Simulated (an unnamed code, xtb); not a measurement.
Two isomers of C4H2F2O

Structure X: `Fc1cocc1F`, a singlet. Structure Y: `Fc1coc(F)c1`, a singlet. Both are isolated molecules in the gas phase, relaxed with B3LYP-D3(BJ)/def2-SVP.

Energies in hartree; the thermal terms are from B3LYP-D3(BJ)/def2-SVP harmonic frequencies (ideal gas, rigid rotor, one conformer each, 298.15 K, 1 atm) and include the zero-point energy:

```
                              X           Y
E, CCSD(T)/def2-SVP  −427.083143  −427.094194
    E, MP2/def2-SVP  −427.023895  −427.035593
  E, MP2/def2-TZVPP  −427.822340  −427.833016
  zero-point energy     0.054605     0.054502
       H(298 K) − E     0.060728     0.060590
       G(298 K) − E     0.026113     0.025427
```

**Question.** Correct the CCSD(T) difference for the basis set by the MP2 change, then work out ΔE, ΔE₀, ΔH and ΔG for X → Y in kJ/mol (1 Eh = 2625.50 kJ/mol) and the equilibrium ratio [Y]/[X].

**Answer.** 1. Differences Y − X: CCSD(T) −0.011051, MP2 in the small set −0.011698, MP2 in the large set −0.010676 Eh.
2. ΔE = −0.011051 + (−0.010676 − (−0.011698)) = −0.010029 Eh = −26.33 kJ/mol.
3. ΔE₀ = ΔE + ΔZPE = −0.010029 + (−0.000103) Eh = −26.60 kJ/mol.
4. ΔH = ΔE + (−0.000138) Eh = −26.69 kJ/mol.
5. ΔG = ΔE + (−0.000686) Eh = −28.13 kJ/mol, so ΔS = (ΔH − ΔG)/T = +4.8 J/(mol K).
6. kT = 0.9442 mEh, so K = [Y]/[X] = exp(−ΔG/kT) = exp(+11.35) ≈ 8.5 × 10^4.

Structure Y is favoured at this temperature. An error of 4 kJ/mol in ΔG would change K by a factor of 5. Mirror images and further conformers aren't counted.

As drawn, both hold the same kinds of bond in the same numbers.

Other levels gave ΔE = −15.1 (GFN2-xTB); −24.8 (HF/STO-3G, GFN2-xTB geometries); −30.0 (r2SCAN-D4/def2-SVP, GFN2-xTB geometries); −27.1 (B3LYP-D3(BJ)/def2-SVP); −33.2 (HF/def2-SVP); −30.7 (MP2/def2-SVP); −29.0 (CCSD(T)/def2-SVP) kJ/mol. The correlated steps freeze 7 core orbitals. Programs: unnamed code, xtb 6.7.1.

Wall times with 9 atoms in the input: unnamed code (12 runs), 0.25 s to 1.8 min each. They ran on 2 threads of Intel Xeon at 2.7 GHz. The times give a sense of scale. The hosts were shared, and the unnamed code was a development build.
